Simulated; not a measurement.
Reaction (ligand exchange at the Si–C bond): `C/C(Cl)=C(\F)[SiH3]` + `C[O][Hf]([NH2])([OH])[OH]` → `C[O][Hf]([NH2])([OH])[O][SiH3]` + `C/C(Cl)=C/F`

Computed with an electronic-structure code on PBE0-D4/def2-TZVP structures; ΔE is electronic, products minus reactants. CCSD(T)/CBS is the MP2 limit (def2-TZVPP, def2-QZVPP) plus CCSD(T) − MP2 in def2-TZVPP, frozen cores. This one scheme is used for every species. Double bonds are as drawn, so ΔE can hold a change between cis and trans. DFT in def2-TZVPP. B3LYP here is the variant with VWN-RPA as its local correlation; programs differ in this. def2 core potentials past Kr. For Hf outer-core shells are correlated without core-valence functions, which leaves a few kJ/mol of doubt a bond. One conformer a species, not always the lowest.

| level | ΔE (kJ/mol) | difference from CCSD(T)/CBS |
| --- | --- | --- |
| PBE-D4 | -104.9 | 16.2 |
| r2SCAN-D4 | -118.1 | 3.0 |
| B3LYP-D4 | -120.8 | 0.3 |
| B2PLYP | -127.1 | -6.0 |
| PBE0 | -116.0 | 5.1 |
| HF/def2-TZVPP | -151.0 | -29.9 |
| CCSD(T)/def2-TZVPP | -125.8 | -4.7 |
| MP2/def2-QZVPP | -124.1 | -3.0 |
| HF/CBS(def2) | -153.6 | -32.5 |
| CCSD/CBS(def2) | -125.4 | -4.3 |
| CCSD(T)/CBS | -121.1 | 0 |

Largest T1 diagnostic among the species: 0.015.

From PBE to PBE0 (25 % exact exchange), in def2-TZVPP and without D4, ΔE moves by −8.1 kJ/mol. In def2-TZVPP, CCSD(T) changes the Hartree–Fock value by +25.2 kJ/mol (the triples alone add +4.3 kJ/mol) and MP2 changes it by +25.0 kJ/mol.

CCSD(T)/CBS has its own doubt, a few kJ/mol and more with outer-core shells, so smaller differences from it don't rank the levels.

Wall times of runs on species here (9 to 16 atoms): PBE0-D4/def2-TZVPP single point (4 runs), 2 to 3.3 s each on 2 threads, plus one NVIDIA H100 GPU for 3 of the runs; PBE0-D4/def2-TZVP vibrational analysis (2 runs), 2.5 min each on one NVIDIA H100 GPU, with 2 threads. The processor was AMD EPYC 7R13 (where recorded). Some hosts and some GPUs were shared with other jobs. The program was a development build.
